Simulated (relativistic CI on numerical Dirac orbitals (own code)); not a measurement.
**Slater and spin-orbit integrals, Cn LIX**

Computed by Dirac-Coulomb-Breit CI, orbitals from a KLI potential per configuration, a model potential for QED, unscaled Slater integrals (own radial code, finite nucleus).

Slater integrals F^k, G^k are unscaled and averaged over j, outside the closed core [Ar] 3d10 4d10; ζ comes from projecting the Hamiltonian with its Breit term on Σ l·s of the shell.

- 4s2.4p6.4f8: F^2(4f,4f) = 460550, F^4(4f,4f) = 302260, F^6(4f,4f) = 221740, ζ(4f) = 95331 cm⁻¹; <r>(4f) = 0.2313, <r^2>(4f) = 0.06073 (bohr units).
- 4s2.4p6.4f7.5s: F^2(4f,4f) = 462820, F^4(4f,4f) = 303840, F^6(4f,4f) = 222920, ζ(4f) = 96436, G^3(4f,5s) = 65831 cm⁻¹; <r>(4f) = 0.2304, <r^2>(4f) = 0.0602, <r>(5s) = 0.3983, <r^2>(5s) = 0.1776 (bohr units).
- 4s2.4p5.4f9: ζ(4p) = 4.3646e+06, F^2(4f,4f) = 460070, F^4(4f,4f) = 301920, F^6(4f,4f) = 221480, F^2(4p,4f) = 413690, G^2(4p,4f) = 326580, G^4(4p,4f) = 239610, ζ(4f) = 94655 cm⁻¹; <r>(4p) = 0.2428, <r^2>(4p) = 0.06743, <r>(4f) = 0.2315, <r^2>(4f) = 0.06083 (bohr units).

Averages of the first 5 configurations, taken without configuration mixing, which lowers the lowest level and can move excited configurations by several eV; other configurations of the list can lie among them:

```csv
Configuration,Parity,States,Average energy above the lowest level (eV)
4s2.4p6.4f8,even,3003,120.9
4s2.4p6.4f7.5s,odd,6864,703.3
4s2.4p5.4f9,even,12012,1381.5
4s.4p6.4f9,odd,4004,2167.4
4p6.4f9.5s,odd,4004,4804.5
```

The run behind this took 1.1 s of wall time on one thread (processor not recorded).
